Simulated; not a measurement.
Reactions of `[NH2][Al]([SH])[CH2]F`.

Gas-phase electronic energies from the program, PBE0-D4/def2-TZVP geometries. CCSD(T)/CBS is the MP2 limit (def2-TZVPP, def2-QZVPP) plus CCSD(T) − MP2 in def2-TZVPP, frozen cores. This one scheme is used for every species, atoms too. No spin–orbit coupling; open shells (•) take unrestricted orbitals. Spin–orbit coupling would lower the free atoms: a little for Al, C, F, S. Each species was taken in one conformer, which may not be the lowest.

(1) Order these by ΔE at CCSD(T)/CBS, lowest first. (An estimate is asked.)
A. `[NH2][Al]([SH])[CH2]F` + H₂O → `[OH][Al]([SH])[CH2]F` + NH₃
B. `[NH2][Al]([SH])[CH2]F` → `[NH2][Al][SH]`• + `[CH2]F`•
C. `[NH2][Al]([SH])[CH2]F` + H–F → `[NH2][Al]([F])[SH]` + `CF`
D. `[NH2][Al]([SH])[CH2]F` + H₂O → `[NH2][Al]([OH])[SH]` + `CF`
E. `[NH2][Al]([SH])[CH2]F` + H₂S → `[NH2][Al]([SH])[SH]` + `CF`
F. `[NH2][Al]([SH])[CH2]F` → Al• + C• + F• + 5 H• + N• + S•
G. `[NH2][Al]([SH])[CH2]F` → `[CH2]` (triplet) + `[NH2][Al]([F])[SH]`
H. `[NH2][Al]([SH])[CH2]F` + HCl → `[NH2][Al]([SH])[Cl]` + `CF`

Largest T1 diagnostic: 0.018, for Al•.

## Answers

(1) C (-48.8 kcal/mol), H (-44.3 kcal/mol), D (-36.2 kcal/mol), E (-31.7 kcal/mol), A (-9.0 kcal/mol), G (+41.5 kcal/mol), B (+79.0 kcal/mol), F (+823.5 kcal/mol).

Wall-clock times of runs on species here (2 to 10 atoms): PBE0-D4/def2-TZVPP single point (15 runs), 0.15 to 4.8 s each; MP2/def2-QZVPP single point (6 runs), 6.5 to 29 s each. They ran on 2 to 4 threads of various AMD EPYC, Arm Neoverse and Intel Xeon processors (where recorded). Some hosts were shared, and the program was a development build.
